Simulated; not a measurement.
Basis-set series for CH9SbSi2, SMILES `C[SiH]([SiH3])[SbH2]`. Charge 0, multiplicity 1. Sb: def2 effective core potential. The geometry is a stationary point of PBE0-D4/def2-TZVP.

```tsv
functional	basis	functions	energy (Eh)	HOMO (eV)	LUMO (eV)
PBE0-D4	def2-TZVPP	291	-862.51293	-6.86	-0.60
PBE0-D4	def2-QZVPP	549	-862.53651	-6.87	-0.66
ωB97M-V	def2-TZVPP	291	-862.66271	-8.78	0.99
ωB97M-V	def2-QZVPP	549	-862.68546	-8.79	0.82
```

Question: Give the rows for def2-SVP. (An estimate is asked.)

Answer: Computed: 
```csv
functional,basis,functions,energy (Eh),HOMO (eV),LUMO (eV)
PBE0-D4,def2-SVP,121,-862.25600,-6.85,-0.41
ωB97M-V,def2-SVP,121,-862.39835,-8.74,1.33
```

Positive LUMOs are unbound and depend on the basis.

Wall times of runs on this molecule (13 atoms): PBE0-D4/def2-SVP single point, 1.9 s; PBE0-D4/def2-TZVP vibrational analysis, 5.2 min. They ran on 4 threads (processor not recorded). The program was a development build.
